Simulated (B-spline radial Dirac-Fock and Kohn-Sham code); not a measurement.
Relativistic shifts of the levels of Ra²³⁺

System: Ra²³⁺, configuration [Kr] 4d10 4f14 5s2 5p3.

Both columns are ΔSCF binding energies of the configuration average from a radial atomic solver: non-relativistic Hartree-Fock with a point nucleus, and Dirac-Fock with a finite nucleus and the Coulomb interaction alone, averaged over the two j levels with weights 2j+1.

```
shell  Hartree-Fock (eV)  Dirac-Fock (eV)  shift (eV)  shift (%)
   1s            92704.6         105132.9   +12428.23     +13.41
   2s            16504.2          19909.7    +3405.48     +20.63
   2p            15935.7          17105.5    +1169.76      +7.34
   3s             4544.0           5418.5     +874.43     +19.24
   3p             4269.6           4607.1     +337.53      +7.91
   3d             3763.6           3742.6      -20.92      -0.56
   4s             1534.7           1773.0     +238.32     +15.53
   4d             1176.0           1171.4       -4.53      -0.39
   4f              857.1            832.4      -24.65      -2.88
   5s              681.9            750.7      +68.85     +10.10
   5p              631.5            657.1      +25.58      +4.05
```

Relativity binds 1s, 2s, 2p, 3s, 3p, 4s, 5s, 5p more strongly, among those listed most of all 2s in relative terms, and 3d, 4d, 4f more weakly, because the contracted s and p shells screen the nucleus better.

Values without a named source are computed, but for edge energies of neutral atoms, which are taken from tables.
